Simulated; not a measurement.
Cu(CO)(NH2) (CH₂CuNO): single points at one geometry.

```yaml
crystal:
  periodic: [false, false, false]
  atoms:
    - {symbol: Cu, position_ang: [0.056152, 0.051764, 0.294794]}
    - {symbol: C, position_ang: [0.021560, 0.017485, 2.097564]}
    - {symbol: O, position_ang: [-0.037462, -0.038669, 3.232949]}
    - {symbol: N, position_ang: [0.088010, 0.083445, -1.501785]}
    - {symbol: H, position_ang: [0.496129, -0.661125, -2.062453]}
    - {symbol: H, position_ang: [-0.624399, 0.547099, -2.061059]}
basis:
  gaussian: {orbitals: def2-TZVP, initial_orbitals: start.molden}
hamiltonian: {xc: {name: B97M-V}}
scf: {omitted_lower_state_checks: [starts]}
output: {orbitals: {seedname: orbitals}}
```

The file start.molden holds the orbitals of an earlier run on this structure, at another level or in another basis.

```sh
$ dft run in.yaml --threads 4 --pin off --events-out ev --progress --plain --max-ram 3916MiB
```

Shortened log:

```
Functional definition: B97M-V
1027 factors; their error is unknown
mean field evaluation 1: about -49239.7790 eV, gradient 1.4e1 eV
mean field evaluation 2: about -49239.9331 eV, gradient 2.7e-1 eV
mean field evaluation 4: about -49239.9013 eV, gradient 2.3e-1 eV
mean field evaluation 8: about -49239.9014 eV, gradient 9.6e-6 eV
mean field -49239.90140844 eV, -1809.5330007561 hartree, gradient 9.6e-6 eV, S^2 0.000000; 0 other end points of the search recorded, 0 dependent functions left out
reference -49239.90147703 eV, -1809.5330032768 hartree; 26, 26 occupied and 124, 124 virtual orbitals, 1027 factors
Total energy: -49239.90147703 eV, -1809.5330032768 hartree
Checks for a lower state left out: starts
```

Run time 4.3 s (4 threads of Arm Neoverse V2 on a shared host).

As the first input, with `hamiltonian: {xc: {name: revPBE}, dispersion: d4}` (abridged; 1.2 s):

```
Functional definition: revPBE
mean field -49246.23794339 eV, -1809.7658641207 hartree, gradient 6.3e-5 eV, S^2 0.000000
Total energy: -49246.51735839 eV, -1809.7761324326 hartree
Checks for a lower state left out: starts
```

As the first input, with `gaussian: {orbitals: STO-3G}`, `hamiltonian: {xc: hf}` (abridged; 0.35 s):

```
Functional definition: HF
mean field evaluation 16: about -48608.6478 eV, gradient 1.1e1 eV
mean field evaluation 32: about -48611.2427 eV, gradient 1.7e-5 eV
a density is far from that of the atoms, so the factors are made again for it
mean field -48611.24495545 eV, -1786.4303022276 hartree, gradient 3.4e-6 eV, S^2 0.000000
Total energy: -48611.24495545 eV, -1786.4303022276 hartree
Checks for a lower state left out: starts
```

As the first input, with `correlation: {method: mp2, frozen_orbitals: {C: 1, Cu: 9, H: 0, "N": 1, O: 1}}` and without the key `hamiltonian` (abridged; 1.4 s):

```
Functional definition: HF
mean field -49180.01181489 eV, -1807.3320987878 hartree, gradient 6.8e-6 eV, S^2 0.000000
12 core orbitals not correlated: weight in the atoms' cores, before any rotation towards them, 1.000 or more for the frozen orbitals, at most 0.000 for the correlated occupied ones
second order -29.18298710 eV of doubles, -0.00000000 eV of singles
Total energy: -49209.19480199 eV, -1808.4045537829 hartree
Checks for a lower state left out: starts
```

As the first input, with `gaussian: {orbitals: def2-SVP, initial_orbitals: start.molden}`, `hamiltonian: {xc: pbe0, dispersion: d4}` (abridged; 0.91 s):

```
Functional definition: PBE0
mean field -49225.64336140 eV, -1809.0090271920 hartree, gradient 4.2e-5 eV, S^2 0.000000
Total energy: -49225.72160981 eV, -1809.0119027682 hartree
Checks for a lower state left out: starts
```

First input, but with `gaussian: {orbitals: def2-SVP, initial_orbitals: start.molden}`, `hamiltonian: {xc: pbe, dispersion: d4}` (abridged; 0.7 s):

```
Functional definition: PBE
mean field -49226.01987699 eV, -1809.0228638848 hartree, gradient 2.4e-5 eV, S^2 0.000000
Total energy: -49226.11296182 eV, -1809.0262846890 hartree
Checks for a lower state left out: starts
```

First input, but with `gaussian: {orbitals: def2-TZVPD, initial_orbitals: start.molden}`, `hamiltonian: {xc: pbe, dispersion: d4}` (abridged; 1.6 s):

```
Functional definition: PBE
mean field -49238.62387441 eV, -1809.4860522467 hartree, gradient 8.1e-5 eV, S^2 0.000000
Total energy: -49238.71696631 eV, -1809.4894733107 hartree
Checks for a lower state left out: starts
```

Geometry: B3LYP-D4/def2-SVP.

Correlated methods freeze 12 core orbitals.
